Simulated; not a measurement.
# Ligand exchange: Cd(CH3)(SH) + C2H7AlS → Cd(SH)2 + C3H9Al

Gas-phase species: Cd(CH3)(SH), singlet; C2H7AlS `C[CH2][AlH][SH]`, singlet; Cd(SH)2, singlet; C3H9Al `C[CH2][AlH][CH3]`, singlet. The partners trade CH3 for SH: Cd–CH3 and Al–SH bonds give way to Cd–SH and Al–CH3.

Shapes, held fixed at every level: PBE0-D4/def2-TZVP. Flexible molecules stand in one conformer, not always the lowest. Programs: an electronic-structure code. Electronic energies: no zero-point or thermal term.

(1) Estimate ΔE of this reaction.

Answers

(1) The highest level, CCSD(T)/def2-TZVPP, gives ΔE = +26.8 kJ/mol; the levels span +1.6 to +26.8. The column of differences is taken from that level and isn't an error. No measured value is set beside it here. For atoms past krypton def2 sets carry core potentials with scalar relativity. Outer-core shells of Cd are correlated, in sets that cover them unevenly. CCSD(T)/def2-TZVPP lies outside the range of the other correlated levels here, so it shouldn't be taken on trust.

```
               level                    kind  ΔE (kJ/mol)  less CCSD(T)/def2-TZVPP
         HF/def2-SVP            Hartree–Fock         +1.6                    -25.2
   PBE-D4/def2-TZVPP                     GGA        +23.2                     -3.6
r2SCAN-D4/def2-TZVPP                meta-GGA        +21.6                     -5.2
  wB97X-V/def2-TZVPP  range-separated hybrid        +18.0                     -8.8
   B2PLYP/def2-TZVPP           double hybrid        +21.6                     -5.2
       CCSD/def2-SVP   coupled cluster or CI        +18.1                     -8.7
     CCSD/def2-TZVPP   coupled cluster or CI        +23.6                     -3.2
  CCSD(T)/def2-TZVPP   coupled cluster or CI        +26.8                      0.0
```

Cost: 27 timed runs behind this (inputs of 5 to 13 atoms) took 2 s to 6.4 min of wall time each (median 8 s), on 2 to 4 threads of Intel Xeon at 2.8 GHz (where recorded). For example: PBE-D4/def2-TZVPP single point (4 runs), 2 to 7 s each; r2SCAN-D4/def2-TZVPP single point (4 runs), 3 to 14 s each; wB97X-V/def2-TZVPP single point (4 runs), 5.5 to 22 s each; PBE0-D4/def2-TZVP vibrational analysis (3 runs), 56 s to 6.4 min each. The times give a sense of scale, and aren't a controlled comparison. Some hosts were shared, so the times are rough. The program was a development build.
